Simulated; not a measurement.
Which method gave which barrier?

Saddle point of CH$_{6}$O$_{3}$Si, singlet (CH₆O₃Si ([CH3][Si]([OH])([OH])[OH]) → SiH₂O₃ ([O][Si]([OH])[OH]) + CH₄; bonds formed: C2–H4; bonds broken: Si1–C2, O3–H4), PBE0-D4/def2-TZVP structure:

Si1  (-0.496, -0.640, 0.112)
C2  (0.848, 0.830, -0.638)
O3  (0.113, -1.725, -0.818)
H4  (0.748, -0.447, -0.957)
O5  (-1.920, 0.085, -0.151)
O6  (-0.303, -0.672, 1.731)
H7  (0.952, 1.265, 0.359)
H8  (0.252, 1.473, -1.281)
H9  (1.868, 0.771, -1.033)
H10  (-2.404, 0.369, 0.627)
H11  (0.341, -1.308, 2.051)
(Å)

Program: an electronic-structure code. Basis: def2-TZVPP, with def2-QZVPP for the basis limit. Cores are frozen in the correlated methods. B3LYP uses VWN-RPA correlation. Extrapolation: Hartree–Fock as exp(−7.88 √X), correlation as X^−2.97. Four methods, as single points on the PBE0-D4 structures, gave these electronic barriers from the start structure: 59.53, 64.27, 65.91, 81.60 kcal/mol.

(1) The methods were, in alphabetical order, B3LYP-D4, BLYP-D4, CCSD(T), HF. Which gave which? (A judgement: the text doesn't fix the answer.)

No T1 diagnostic of these runs exceeds 0.015.

## Answers

(1) By the calculation: BLYP-D4 59.53; B3LYP-D4 64.27; CCSD(T) 65.91; HF 81.60 kcal/mol. For comparison, CCSD(T) at an estimated basis limit (MP2 extrapolated from triple and quadruple zeta, plus CCSD(T) − MP2 in triple zeta) gives 65.68 kcal/mol.

Labels in which every atom is bracketed show which atoms are joined, not bond orders.

For scale, one of the runs: CCSD(T)/def2-TZVPP, 250 basis functions, launched by `dft run in.yaml --threads 8 --pin off --events-out ev --progress --plain --max-ram 19148MiB`. The run took 26 s on 8 CPU threads of an Intel Xeon 6975P-C (shared host), with 6.2 GiB of host memory at its peak.
